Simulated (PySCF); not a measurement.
Species: [PtMe(CO)3]-, C₄H₃O₃Pt (charge -1 and singlet state).
Geometry (PBE0-D3(BJ)/def2-SVP, Å), atoms numbered from 1 in this order:
```
atom  x, y, z in Å
Pt1    0.0345   -0.0088   -0.6824
C2    -0.0203   -0.0052    1.5396
H3    -1.0554    0.0759    1.9070
H4     0.5529    0.8429    1.9460
H5     0.4132   -0.9329    1.9456
C6     1.9348   -0.0131   -0.9883
O7     3.0887   -0.0130   -1.0997
C8    -0.9136    1.6200   -1.0614
O9    -1.5057    2.6050   -1.2119
C10   -0.9181   -1.6365   -1.0560
O11   -1.5130   -2.6197   -1.2076
```

The closed-shell ground state was solved at several levels (PySCF, density fitting, gas phase). Atoms past krypton carry effective core potentials; spin–orbit coupling is left out. No diffuse functions stand in pcSseg-1 (def2-TZVP on Pt), which bears on an anion's orbital energies.

| level | basis functions | total energy (Eh) | HOMO (eV) | LUMO (eV) | gap (eV) |
| --- | --- | --- | --- | --- | --- |
| CAM-B3LYP/def2-SVPD | 208 | -498.8543 | -2.10 | 4.70 | 6.80 |
| KT2/pcSseg-1 (def2-TZVP on Pt) | 174 | -506.0470 | -0.16 | 2.88 | 3.04 |

Q: What might PBE0/pcSseg-1 (def2-TZVP on Pt) (174 basis functions) give for the same quantities?

A: Total energy -498.8903 Eh, HOMO -0.92 eV, LUMO 3.81 eV, gap 4.73 eV.

Q: Over all these levels, which gives the widest orbital gap and which the narrowest?

A: CAM-B3LYP/def2-SVPD (range-separated hybrid) has the widest, 6.80 eV, and KT2/pcSseg-1 (def2-TZVP on Pt) (GGA) the narrowest, 3.04 eV. Functional and basis both differ between the two, so the spread mixes both effects.

Wall-clock times with 11 atoms in the input: PBE0/pcSseg-1 Pt:def2-TZVP NMR shielding, 41 s; KT2/pcSseg-1 Pt:def2-TZVP NMR shielding, 45 s; TDDFT CAM-B3LYP/def2-SVPD, 76 s. They ran on one thread of AMD EPYC 7R43. The times give a sense of scale, and aren't a controlled comparison. The hosts were shared, so the times are rough.
